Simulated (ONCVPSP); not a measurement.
# Ac (Z = 89): excitation energies, all-electron against ONCV

```json
{
 "Element": "actinium (Ac)",
 "Generator": "ONCVPSP 4.0.1",
 "Type": "optimised norm-conserving Vanderbilt (ONCV)",
 "Functional": "PBEsol",
 "Relativity": "scalar-relativistic",
 "Frozen core": "[Xe] 4f14 5d10",
 "Valence charge": "11",
 "Reference configuration": "6s2 6p6 6d1 7s1 7p1",
 "Partial waves": "6s+7s: rc 3.05 bohr, ncon 3, nbas 7, qcut 3.1 1/bohr, 2 projectors; 6p+7p: rc 2.90 bohr, ncon 4, nbas 8, qcut 4.8 1/bohr, 2 projectors; 6d: rc 3.00 bohr, ncon 5, nbas 8, qcut 3.4 1/bohr, 2 projectors, debl 3 Ha; f scattering state at 0.21 Ha: rc 2.60 bohr, ncon 4, nbas 8, qcut 4.3 1/bohr, 2 projectors, debl 1.6 Ha",
 "Local potential": "polynomial inside 2.20 bohr (lpopt 5, dvloc0 8 Ha)",
 "Core correction": "polynomial model core, fcfact 0.75"
}
```

In the f channel the program set the typed energies aside and used -0.044, 1.556 Ha.

Energies are relative to the spin-unpolarised reference configuration 6s2 6p6 6d1 7s1 7p1; without spin polarisation the order of configurations can differ from experiment.

| valence configuration | charge | ΔE all-electron (eV) | error AE − PS (meV) |
| --- | --- | --- | --- |
| 6s2 6p6 6d1 7s2 7p0 | 0 | -2.878 | -2.8 |
| 6s2 6p6 6d1 7s1 7p0 | +1 | 3.420 | -1.7 |
| 6s2 6p6 6d1 7s0 7p0 | +2 | 14.658 | -11 |
| 6s2 6p6 6d0 7s0 7p0 | +3 | 31.701 | -4.5 |

Levels in the configuration 6s2 6p6 6d1 7s0 7p0:

| level | all-electron (eV) | pseudo (eV) |
| --- | --- | --- |
| 6s | -53.151 | -53.260 |
| 6p | -32.519 | -32.535 |
| 6d | -13.333 | -13.325 |

Time and hardware: the ONCVPSP run behind this took 5.2 s (wall time) on one thread (processor not recorded).
